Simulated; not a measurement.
Lr LXII, configuration [Kr] 4d6.

Method: Dirac Kohn-Sham, exchange-only PBE, spin-unpolarised, spherical densities, finite nucleus; open shells fill j = l - 1/2 first; Fermi nuclear charge, rms radius 5.95 fm (estimated from 0.836 A^(1/3) + 0.57 fm); computed with a radial shooting solver on a logarithmic mesh with Libxc functionals.

Energy parts (Ry):
part                    energy
total              -69485.0798
kinetic             93248.4711
electron-nucleus  -174635.6069
Hartree             12790.8011
exchange             -888.7451

Orbitals (lengths in bohr, moments of r in powers of bohr; <r^-3> diverges for s and p1/2; r(max) is where P^2 peaks; r(90%) holds 90 % of the orbital's charge):
orbital  occ.  eigenvalue (Ry)    r(max)  <r^-3>       <r^4>  r(90%)  small-component weight
1s1/2       2        -11521.62  0.006496       -   1.047e-07  0.0215                1.67e-01
2s1/2       2        -2457.611   0.04045       -  0.00001328  0.0752                4.03e-02
2p1/2       2        -2391.903   0.02771       -   7.254e-06  0.0643                4.06e-02
2p3/2       4        -1889.539   0.03819   53760  0.00001712  0.0800                3.25e-02
3s1/2       2        -825.0130    0.1146       -   0.0004530   0.181                1.43e-02
3p1/2       2        -794.8163    0.1051       -   0.0003724   0.173                1.43e-02
3p3/2       4        -672.8386    0.1252   14470   0.0006763   0.200                1.20e-02
3d3/2       4        -626.6982   0.09529    2597   0.0004098   0.178                1.18e-02
3d5/2       6        -603.6517    0.1004    1858   0.0004804   0.185                1.13e-02
4s1/2       2        -379.5778    0.2450       -    0.006793   0.353                6.28e-03
4p1/2       2        -365.7504    0.2389       -    0.006458   0.350                6.21e-03
4p3/2       4        -325.3725    0.2711    5021     0.01012   0.391                5.42e-03
4d3/2       4        -304.5851    0.2542   908.1    0.008849   0.380                5.23e-03
4d5/2       2        -296.8783    0.2624   636.3    0.009868   0.390                5.05e-03

The highest occupied level is 4d5/2 at -4039.2 eV. Summed over all electrons, <r^2> = 1.420 bohr^2, which gives a Langevin (diamagnetic) susceptibility term of -1.12 x 10^-6 cm^3/mol. The electron density at the nucleus is 1.573e+07 e/bohr^3. The density falls to 0.001 e/bohr^3 at r = 0.75 bohr. For comparison, the ionisation energy in NIST's Atomic Spectra Database is 4082 eV (theoretical). In exact Kohn-Sham theory the highest level is minus the ionisation energy, but local and semilocal functionals leave it too shallow, through self-interaction and a potential that decays too fast; potentials with the right tail come closer.

Beside tabulated values, note that spin-unpolarised runs miss the spin-polarisation part of the exchange energy of open shells.

Time and hardware: the calculation behind this took 0.09 s on one thread (processor not recorded).
